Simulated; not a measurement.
Two members of one family (Naphthyltetrahydrothiophenium salts), computed with an electronic-structure code in the gas phase. The two geometries come from different levels. Binding counts from free atoms in the multiplicity of their measured ground term, without zero-point energy. Sets without diffuse functions give affinities that are too small. A dash marks a value that wasn't run or was left out as unsound. The structures are stationary points that may keep the symmetry of their start. Remarks come from the PBE and PBE0 runs and from stability tests at other levels; not every state was tested. A HOMO above zero means that the electron is unbound at that level and held by the basis, or that self-interaction error raises the level; the energy of removing that electron tells which. HOMO above LUMO (over both spins in singlets and doublets, within one spin in higher multiplets; at PBE or PBE0), or a gap under 0.15 eV within one spin, warns that the state may not be the lowest or that an electron is smeared out.

First: naphthyltetrahydrothiophenium benzoate (singlet, charge 0, PBE-D4/def2-SVP geometry).

Cartesian coordinates in Å:
```
C -6.6772 2.6527 -0.5804
C -5.1701 2.4015 -0.5299
C -4.4955 2.5062 -1.9013
C -3.0004 2.2319 -1.8747
O -2.8020 0.8759 -1.4742
C -1.5410 0.4116 -1.3046
C -0.3885 1.1642 -1.5250
C 0.8873 0.5821 -1.3317
C 1.0116 -0.7292 -0.9112
S 2.6139 -1.5294 -0.7197
C 3.8883 -0.3378 -1.3274
C 4.0316 -0.4855 -2.8366
C 3.8660 -1.9781 -3.1515
C 2.5921 -2.4229 -2.4384
C -0.1430 -1.5303 -0.6338
C -0.0688 -2.8655 -0.1407
C -1.2200 -3.6079 0.0730
C -2.4968 -3.0482 -0.1859
C -2.6053 -1.7404 -0.6340
C -1.4416 -0.9537 -0.8628
H -6.9085 3.6649 -0.9727
H -7.1863 1.9197 -1.2408
H -7.1376 2.5711 0.4252
H -4.6894 3.1239 0.1668
H -4.9665 1.3946 -0.1066
H -4.6452 3.5235 -2.3235
H -4.9733 1.8008 -2.6161
H -2.4877 2.9125 -1.1552
H -2.5442 2.3959 -2.8790
H -0.4467 2.2099 -1.8519
H 1.7744 1.2024 -1.5161
H 3.6148 0.6567 -0.9373
H 4.7895 -0.6570 -0.7677
H 3.2412 0.0989 -3.3541
H 5.0104 -0.0875 -3.1732
H 4.7437 -2.5417 -2.7644
H 3.8141 -2.1751 -4.2418
H 2.5395 -3.5074 -2.2276
H 1.6761 -2.1121 -2.9758
H 0.9123 -3.2743 0.1385
H -1.1406 -4.6319 0.4693
H -3.4037 -3.6467 -0.0114
H -3.5879 -1.2854 -0.8204
O 1.6737 -1.8554 2.0681
C 2.2951 -0.7754 2.1115
O 2.8440 -0.1785 1.0996
C 2.4389 -0.0539 3.4415
C 1.8637 -0.6204 4.5940
C 1.9805 0.0214 5.8345
C 2.6766 1.2389 5.9338
C 3.2541 1.8095 4.7862
C 3.1351 1.1652 3.5459
H 1.3253 -1.5735 4.4747
H 1.5282 -0.4269 6.7333
H 2.7695 1.7439 6.9082
H 3.7997 2.7633 4.8630
H 3.5764 1.5890 2.6324
```

```tsv
level	HOMO (eV)	LUMO (eV)	gap (eV)	vertical IE (eV)	vertical EA (eV)	vertical triplet (eV)	binding per atom (eV)
PBE-D4/def2-SVP	-4.32	-2.06	2.27	6.68	0.11	2.67	5.02
r2SCAN-D4/def2-SVP	-4.66	-2.01	2.65	–	–	–	4.86
B97M-V/def2-SVP	-4.77	-1.97	2.81	–	–	–	4.87
B3LYP-D4/6-31G	-5.32	-1.17	4.15	–	–	–	4.65
PBE0-D4/def2-SVP	-5.88	-1.32	4.56	7.18	0.03	2.87	4.91
```

Remarks: gap within one spin near zero at PBE or PBE0 (+1 doublet), HOMO above zero (-1 doublet), gap within one spin near zero at PBE or PBE0 (-1 doublet).

Second: naphthyltetrahydrothiophenium nonaflate (singlet, charge 0, r2SCAN-D4/def2-SVP geometry).

```xyz
60

C     5.819    2.488    3.276
C     5.151    1.934    2.024
C     3.669    2.287    1.941
C     3.006    1.725    0.702
O     1.636    2.116    0.725
C     0.777    1.553   -0.138
C     1.166    0.794   -1.237
C     0.186    0.187   -2.041
C    -1.161    0.347   -1.769
S    -2.389   -0.513   -2.736
C    -1.810   -2.259   -2.935
C    -1.680   -2.486   -4.434
C    -1.121   -1.207   -5.060
C    -1.939   -0.055   -4.485
C    -1.609    1.157   -0.676
C    -2.973    1.364   -0.346
C    -3.328    2.131    0.744
C    -2.340    2.724    1.561
C    -1.003    2.543    1.270
C    -0.611    1.768    0.150
H     5.747    3.587    3.312
H     5.340    2.096    4.188
H     6.886    2.221    3.317
H     5.267    0.834    1.997
H     5.670    2.314    1.125
H     3.536    3.384    1.948
H     3.132    1.899    2.824
H     3.067    0.620    0.688
H     3.490    2.106   -0.218
H     2.218    0.631   -1.468
H     0.517   -0.445   -2.868
H    -2.549   -2.892   -2.415
H    -0.862   -2.321   -2.382
H    -2.671   -2.715   -4.865
H    -1.038   -3.361   -4.623
H    -0.055   -1.090   -4.804
H    -1.186   -1.218   -6.160
H    -2.905    0.056   -5.002
H    -1.435    0.922   -4.463
H    -3.747    0.869   -0.935
H    -4.385    2.259    0.990
H    -2.636    3.314    2.432
H    -0.225    2.980    1.898
O    -2.812   -1.476   -0.404
S    -3.107   -2.800    0.235
O    -3.878   -2.723    1.478
O    -3.468   -3.850   -0.741
C    -1.399   -3.332    0.802
F    -1.511   -4.345    1.677
F    -0.705   -3.783   -0.280
C    -0.493   -2.245    1.431
F    -0.076   -1.408    0.460
F     0.607   -2.878    1.925
C    -1.082   -1.403    2.586
F    -1.953   -0.507    2.104
F    -1.693   -2.211    3.468
C    -0.001   -0.608    3.374
F    -0.603    0.315    4.123
F     0.704   -1.408    4.168
F     0.843    0.016    2.539
```

Q: Estimate how these quantities change from the first to the second (second minus first).

A: 
```csv
level,Δ HOMO (eV),Δ LUMO (eV),Δ gap (eV),Δ vertical IE (eV),Δ vertical EA (eV),Δ vertical triplet (eV),Δ binding per atom (eV)
PBE-D4/def2-SVP,-0.63,-0.50,0.13,0.51,0.54,-0.04,-0.21
r2SCAN-D4/def2-SVP,-0.76,-0.54,0.22,–,–,–,-0.23
B97M-V/def2-SVP,-0.74,-0.53,0.21,–,–,–,-0.24
B3LYP-D4/6-31G,-0.75,-0.53,0.23,–,–,–,-0.43
PBE0-D4/def2-SVP,-0.57,-0.54,0.03,0.59,0.59,-0.04,-0.25
```

Remarks: gap within one spin near zero at PBE or PBE0 (+1 doublet), HOMO above zero (-1 doublet).

Wall times: PBE-D4/def2-SVP single point (8 runs, 57 to 60 atoms), 7.5 to 14 s each; B3LYP-D4/6-31G single point (2 runs, 57 to 60 atoms), 8 to 11 s each; PBE0-D4/def2-SVP single point (8 runs, 57 to 60 atoms), 8.1 to 22 s each; r2SCAN-D4/def2-SVP single point (2 runs, 57 to 60 atoms), 12 s each; B97M-V/def2-SVP single point (2 runs, 57 to 60 atoms), 12 to 13 s each; PBE-D4/def2-SVP relaxation (57 atoms), 4.5 min; r2SCAN-D4/def2-SVP relaxation (60 atoms), 4.7 min. They ran on one NVIDIA H100 GPU, with 2 threads of AMD EPYC 7R13. Launch command of the longest: `dft run in.yaml --threads 2 --pin off --events-out ev --progress --plain --max-ram 20480MiB --backend cuda --devices 0, --max-vram 18GiB`. The times give a sense of scale, and aren't a controlled comparison. The hosts and some GPUs were shared, and the program was a development build.
